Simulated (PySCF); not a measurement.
Geometry (Å), X unknown:
```json
{"atom": "X1", "x": "0.00", "y": "0.00", "z": "-0.11"}
{"atom": "N2", "x": "2.31", "y": "0.02", "z": "-0.16"}
{"atom": "H3", "x": "2.93", "y": "-0.78", "z": "-0.20"}
{"atom": "H4", "x": "2.93", "y": "0.84", "z": "-0.13"}
{"atom": "N5", "x": "-1.17", "y": "1.98", "z": "0.13"}
{"atom": "H6", "x": "-2.17", "y": "2.11", "z": "0.22"}
{"atom": "H7", "x": "-0.77", "y": "2.91", "z": "0.19"}
{"atom": "N8", "x": "-1.11", "y": "-2.02", "z": "-0.01"}
{"atom": "H9", "x": "-0.71", "y": "-2.96", "z": "-0.02"}
{"atom": "H10", "x": "-2.12", "y": "-2.17", "z": "0.09"}
```

Total charge 0, multiplicity 1, PBE0-D3(BJ)/def2-SVP geometry.

GIAO shieldings of the other atoms, PBE0, x2c-TZVPall-2c with free s on X and pcSseg-1 elsewhere, two-component X2C with screened spin–orbit coupling, gas phase (PySCF).

| atoms | spin-free (ppm) | with spin–orbit (ppm) |
| --- | --- | --- |
| N2/N5/N8 | 115.8 | 91.2 |
| H3/H4/H6/H7/H9/H10 | 27.78 | 27.73 |

The difference holds spin–orbit coupling.

Question: What is X, and roughly what is its own shielding with spin–orbit coupling?

Answer: X is lanthanum (La); σ = 4876 ppm at X1. The compound is La(NH2)3, H6LaN3.

Run times: of two timed runs behind this (inputs of 10 atoms), the shorter took 36 s of wall time and the longer 2.1 min, on one thread of Arm Neoverse V2. The hosts were shared with other jobs, which can slow a run.
